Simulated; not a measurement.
Consider the ligand exchange at the Si–C bond: `CC1([SiH3])C[SiH2]1` + `N=C(O)F` → `N=C(F)O[SiH3]` + `CC1C[SiH2]1`.

Program: an electronic-structure code. Geometries: PBE0-D4/def2-TZVP. ΔE: electronic, gas phase. CCSD(T)/CBS is the MP2 limit (def2-TZVPP, def2-QZVPP) plus CCSD(T) − MP2 in def2-TZVPP, frozen cores. Functionals use def2-TZVPP. B3LYP here is the variant with VWN-RPA as its local correlation; programs differ in this. Each species was taken in one conformer, which may not be the lowest.

| level | ΔE (kcal/mol) |
| --- | --- |
| PBE-D4 | -10.3 |
| r2SCAN-D4 | -12.7 |
| PBE0-D4 | -10.9 |
| B3LYP-D4 | -13.6 |
| ωB97M-V | -12.7 |
| MP2/def2-TZVPP | -12.2 |
| CCSD(T)/def2-TZVPP | -12.9 |
| SCS-MP2/def2-QZVPP | -13.8 |

Problem. What does CCSD(T)/CBS give? (Best estimate.)

Solution. The calculation gave: -12.9 kcal/mol. The listed levels differ from it by 2.6, 0.2, 2.0, -0.7, 0.2, 0.7, 0.0, -0.9 kcal/mol.

Largest T1 diagnostic among the species: 0.013.

In def2-TZVPP, CCSD(T) changes the Hartree–Fock value by +5.5 kcal/mol (the triples alone add +0.8 kcal/mol) and MP2 changes it by +6.2 kcal/mol. The D4 term adds +2.0 kcal/mol with B3LYP and +1.1 kcal/mol with PBE0; it sums over pairs of atoms, weighted by their polarisabilities, and B3LYP, whose exchange is more repulsive, gets the larger term.

CCSD(T)/CBS has its own doubt, a few kJ/mol and more with outer-core shells, so smaller differences from it don't rank the levels.

Wall-clock times of runs on species here (6 to 15 atoms): PBE-D4/def2-TZVPP single point (4 runs), 1.2 to 6 s each; B3LYP-D4/def2-TZVPP single point (4 runs), 1.7 to 9.5 s each; PBE0-D4/def2-TZVP relaxation (4 runs), 15 to 96 s each; CCSD(T)/def2-TZVPP single point (4 runs), 21 s to 10 min each. They ran on 2 to 4 threads of various AMD EPYC, Arm Neoverse and Intel Xeon processors. The hosts were shared with other jobs. The program was a development build.
